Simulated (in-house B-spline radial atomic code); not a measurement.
**Ionising Bk VII (Bk6+) with different functionals**

Computed with a radial B-spline atomic code at the basis-set limit: scalar-relativistic (spin-free X2C) Hamiltonian, Fermi nucleus of rms radius 5.81532 fm, spin-polarised at highest spin, spherical fractional occupations for the functionals, the average over the highest-spin determinants for Hartree-Fock. The ionisation energy is the difference of two self-consistent energies, [Rn] 5f5 → [Rn] 5f4, without Breit or QED terms; ε is the level of the shell that loses the electron (its least bound occupied spin orbital). There is no spin-orbit coupling in this Hamiltonian.

Hybrids are left out here: with spherical fractional occupations of an open shell their exact exchange keeps a self-interaction that integer-occupation calculations don't have.

```csv
method,rung,ΔSCF (eV),-ε(5f) (eV)
Hartree-Fock,Hartree-Fock,91.56,93.67
LDA VWN5,LDA,93.61,84.21
LDA PW92,LDA,93.60,84.20
LDA exchange-only,LDA,?,?
PBE,GGA,93.45,84.06
PBEsol,GGA,?,?
BLYP,GGA,93.10,83.71
RPBE,GGA,93.43,84.03
PW91,GGA,93.51,84.11
BP86,GGA,93.49,84.09
AM05,GGA,93.48,84.08
OLYP,GGA,94.13,84.70
TPSS,meta-GGA,93.40,84.02
SCAN,meta-GGA,93.38,84.03
r2SCAN,meta-GGA,93.75,84.41
M06-L,meta-GGA,93.75,84.40
revTPSS,meta-GGA,93.42,84.04
```

Question: What does PBEsol give?

Answer: ΔSCF 93.46 eV, and -ε(5f) = 84.06 eV.

Question: What does LDA exchange-only give?

Answer: ΔSCF 91.84 eV, and -ε(5f) = 82.48 eV.

Question: How do they compare with the NIST value?

Answer: NIST lists 90 eV ± 2 (tabulated theory, ground level to ground level). Errors run from +1.56 to +4.13 eV. The correlated functionals all miss on the same side by more than they spread, so the cause is common to them (spin-orbit coupling, Breit-QED terms, multiplet and fine-structure energies, or a listed next ion that isn't the cheapest removal here) and closeness doesn't rank the functionals. Hartree-Fock also lacks correlation.

Time and hardware: 17 timed runs behind this took 0.56 to 4.8 s of wall time each (median 0.66 s), on one thread (processor not recorded).
